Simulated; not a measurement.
The numbers below are computed, except where a source is named.
Cu III, configuration [Ar] 3d9. Code: a radial shooting solver on a logarithmic mesh with Libxc functionals. Model: scalar-relativistic Kohn-Sham, r2SCAN, spin-polarised, spherical densities, finite nucleus; open shells are filled with parallel spins first; meta-GGA in the generalised Kohn-Sham scheme; Fermi nuclear charge, rms radius 3.8823 fm.

Radial electron density D(r) = 4 pi r^2 rho(r):

r (bohr),D(r) (e/bohr),spin D(r)
0.003179,1.980,-0.0000210
0.004042,3.011,-0.0000319
0.005138,4.517,-0.0000478
0.006531,6.660,-0.0000703
0.00837,9.723,-0.000102
0.01064,13.63,-0.000143
0.01353,18.45,-0.000193
0.0172,23.88,-0.000250
0.02204,29.42,-0.000308
0.02801,33.57,-0.000353
0.03561,35.33,-0.000366
0.04527,34.10,-0.000288
0.05801,30.69,0.000142
0.07375,28.11,0.00180
0.09375,29.32,0.00741
0.1192,34.64,0.0240
0.1527,39.83,0.0681
0.1942,38.33,0.160
0.2468,29.44,0.328
0.3138,20.06,0.580
0.4021,17.82,0.884
0.5111,21.34,1.11
0.6498,22.28,1.12
0.826,17.35,0.919
1.059,9.956,0.605
1.346,4.600,0.325
1.711,1.786,0.135
2.175,0.5845,0.0399
2.787,0.1394,0.00653
3.543,0.02281,0.000370

D(r) has 3 maxima, at r = 0.0365, 0.165, 0.600 bohr, and minima at 0.0780, 0.377 bohr, inside which lie 2.09, 10.84 electrons.

Time and hardware: the run behind this took 0.17 s of wall time on one thread (processor not recorded).
